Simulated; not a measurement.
`C[Si](F)(S)Cl` + `ClB(Cl)Br` → `C[Si](F)(Cl)Br` + `SB(Cl)Cl`  (redistribution)

Calculated with an electronic-structure code (gas phase, PBE0-D4/def2-TZVP geometries, no zero-point term in ΔE). CBS: MP2 limit from def2 TZ/QZ plus the TZ coupled-cluster correction, frozen cores. DFT in def2-TZVPP. B3LYP here is the variant with VWN-RPA as its local correlation; programs differ in this. For Br outer-core shells are correlated without core-valence functions, which leaves a few kJ/mol of doubt a bond. Scalar relativity is left out up to krypton. Each species was taken in one conformer, which may not be the lowest.

```csv
level,ΔE (kJ/mol),difference from CCSD(T)/CBS
LDA (SPW92),-39.2,-0.1
PBE-D4,-38.0,1.1
revPBE-D4,-37.7,1.4
ωB97X-V,-39.6,-0.5
BLYP,-38.5,0.6
B3LYP,-40.0,-0.9
MP2/def2-TZVPP,-37.8,1.3
CCSD(T)/def2-TZVPP,-37.5,1.6
SCS-MP2/def2-QZVPP,-38.9,0.2
HF/CBS(def2),-43.7,-4.6
CCSD(T)/CBS,-39.1,0
```

Largest T1 diagnostic among the species: 0.012.

Leaving LDA and LC-ωPBE aside and taking each functional with its dispersion term where it has one, the values, not all of them listed here, spread over 4.3 kJ/mol, from BHLYP-D4 to revPBE-D4. In def2-TZVPP, CCSD(T) changes the Hartree–Fock value by +6.2 kJ/mol (the triples alone add +0.7 kJ/mol) and MP2 changes it by +5.9 kJ/mol. From BLYP to BHLYP (50 % exact exchange), in def2-TZVPP and without D4, ΔE moves by −3.5 kJ/mol.

CCSD(T)/CBS has its own doubt, a few kJ/mol and more with outer-core shells, so smaller differences from it don't rank the levels.

Wall times of runs on species here (4 to 9 atoms): LC-wPBE/def2-TZVPP single point, 1.4 s on 4 threads; PBE0-D4/def2-TZVPP single point (4 runs), 1.6 to 7 s each on 2 to 4 threads; MP2/def2-QZVPP single point (4 runs), 6 to 30 s each on 2 to 4 threads; PBE0-D4/def2-TZVP vibrational analysis (4 runs), 34 s to 3.5 min each on 2 to 4 threads. They ran on AMD EPYC 7R13 or Arm Neoverse V1 (where recorded). Some hosts were shared with other jobs. The program was a development build.
